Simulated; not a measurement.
System: ammonia with 1 HF, sum formula NH4F (charge 0, singlet). SMILES: F.N
Coordinates optimised at B3LYP-D3(BJ)/def2-TZVP:
```xyz
6

N      0.1284     1.0294    -0.6349
H     -0.2045     0.9143    -1.5858
H     -0.3964     1.7863    -0.2109
H      1.1015     1.3113    -0.6779
F     -0.1501    -1.2032     0.7421
H     -0.0485    -0.3888     0.2398
```
Charge 0, spin multiplicity 1.

Atomisation energy built up term by term with the program (kcal/mol; UHF references for open shells; valence terms freeze the core; atomic spin-orbit terms are left out). Basis-set limits of correlation are two-point, X^-3; Hartree-Fock from the larger set.

| term | basis | kcal/mol |
|---|---|---|
| Hartree-Fock | cc-pVQZ | 306.34 |
| CCSD correlation | CBS(cc-pVTZ,cc-pVQZ) | ___ |
| (T) | CBS(cc-pVTZ,cc-pVQZ) | ___ |
| CCSDT - CCSD(T) | cc-pVDZ | 0.09 |
| core correlation | cc-pwCVTZ | 0.97 |
| scalar relativity (X2C) | cc-pVTZ-DK against cc-pVTZ | -0.49 |
| sum: De |  | ___ |

Problem. Fill in the missing entries.

Solution. 
- CCSD correlation, kcal/mol: 138.48
- (T), kcal/mol: 6.74
- sum: De, kcal/mol: 452.1
